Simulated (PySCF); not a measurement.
Constitutional and geometric isomers with formula CH8Si3. Isolated molecules, 0 K electronic values unless said otherwise. One relaxed conformer stands for each flexible species; it need not be the lowest. Strings in code marks are SMILES.

Level of theory: PBE-D3(BJ)/def2-TZVP // PBE0-D3(BJ)/def2-TZVP in PySCF. Delta-SCF ions had no search for a lower state. 

A: `[Si](=C)([SiH3])[SiH3]`
B: `C/[SiH]=[SiH]/[SiH3]`
C: `[Si@H]1(C[SiH2]1)[SiH3]`
D: `[SiH2]=[Si](C)[SiH3]`
E: `C[SiH2][SiH]=[SiH2]` (C–Si–Si–Si torsion 105°)
F: `[SiH](=[SiH2])C[SiH3]` (Si–Si–C–Si torsion 71°)

Task: Which member has the highest LUMO?

Result: C (-1.29 eV); next is D (-2.29 eV).
